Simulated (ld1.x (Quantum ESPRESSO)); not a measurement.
# Pseudopotential generation for Sn: TM, LDA (PZ), fully relativistic.

ld1.x (Quantum ESPRESSO) 7.5 input, shortened:

```
&input
   title='Sn', zed=50., rel=2, dft='PZ', iswitch=3,
   config='[Kr] 4d10 5s2 5p2', rel_dist='average'
 /
 &inputp
   pseudotype=2, tm=.true., lloc=0,
   nlcc=.true., rcore=0.65
 /
3
5P  2  1   2.00   0.00  2.70  2.70  0.0
4D  3  2  10.00   0.00  1.00  1.00  0.0
5S  1  0   2.00   0.00  2.05  2.05  0.0
 &test
   configts(1)='4d10 5s2 5p2'
 /
```

Open shells are filled in proportion to 2j + 1 (rel_dist='average').

Question: Estimate the cutoffs (Ry, on a coarse ladder) from which the occupation-weighted sum of valence levels, in a spherical-Bessel basis at the reference potential, stays within 10 and 1 mRy of its value at 400 Ry.

Answer: 110 Ry and 140 Ry.

Question: What does a ghost test show?

Answer: No extra level below or beside the all-electron valence levels (p1/2, p3/2, d3/2, d5/2, s, f tested).

Question: Which valence shell sets the plane-wave cutoff?

Answer: 4d: its level needs 110 Ry to come within 1 mRy, against 30 Ry for 5s.

Question: Tests: 4d10 5s2 5p1; 4d10 5s2 5p0; 4d10 5s1 5p0; 4d10 5s1 5p3; 4d9 5s2 5p2; 4d10 5s2 5p1.5; 4d9 5s2 5p3. Which has the largest error in its energy relative to the reference configuration, and how large is it?

Answer: 4d9 5s2 5p3, with -355 meV (all-electron minus pseudo) on +24.32 eV.

The run behind this needed 3.8 s of wall time on one thread (processor not recorded).
